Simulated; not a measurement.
Reactions of C₂H₇BZn (`B[CH](C)[ZnH]`).

Isolated molecules relaxed with PBE0-D4/def2-TZVP; ΔE leaves out vibrations. CCSD(T)/CBS is the MP2 limit (def2-TZVPP, def2-QZVPP) plus CCSD(T) − MP2 in def2-TZVPP, frozen cores. This one scheme is used for every species. DFT in def2-TZVPP. Scalar relativity is left out up to krypton. One conformer a species, not always the lowest. Close contacts that the SMILES don't draw, and that count in the energies: O···B 1.76 Å in `BC(C)CO`.

| reaction | PBE0-D4 (kJ/mol) | CCSD(T)/CBS(def2) (kJ/mol) |
| --- | --- | --- |
| `B[CH](C)[ZnH]` + HCl → `C[CH](Cl)[ZnH]` + BH₃ | 125 | 117 |
| `B[CH](C)[ZnH]` + `N=C=N` → `BN=C=N` + `C[CH2][ZnH]` | -56 | -54 |
| `B[CH](C)[ZnH]` + `OCF` → `BOCF` + `C[CH2][ZnH]` | -67 | -74 |
| `B[CH](C)[ZnH]` + CH₃OH → `[ZnH2]` + `BC(C)CO` | 52 | 59 |
| `B[CH](C)[ZnH]` + `C=CCN[SiH3]` → `BN([SiH3])CC=C` + `C[CH2][ZnH]` | -81 | -87 |
| `B[CH](C)[ZnH]` + `O[SiH3]` → `BC(C)O[SiH3]` + `[ZnH2]` | 121 | 125 |
| `B[CH](C)[ZnH]` + `ClBCCl` → `BCBCl` + `C[CH](Cl)[ZnH]` | 22 | 19 |

Largest T1 diagnostic: 0.017, for `N=C=N`.

Wall-clock times of runs on species here (2 to 16 atoms): PBE0-D4/def2-TZVPP single point (18 runs), 0.2 to 4.2 s each; PBE0-D4/def2-TZVP vibrational analysis (15 runs), 1.5 s to 4.2 min each. They ran on 2 to 4 threads of various AMD EPYC and Arm Neoverse processors (where recorded). Some hosts were shared, and the program was a development build.
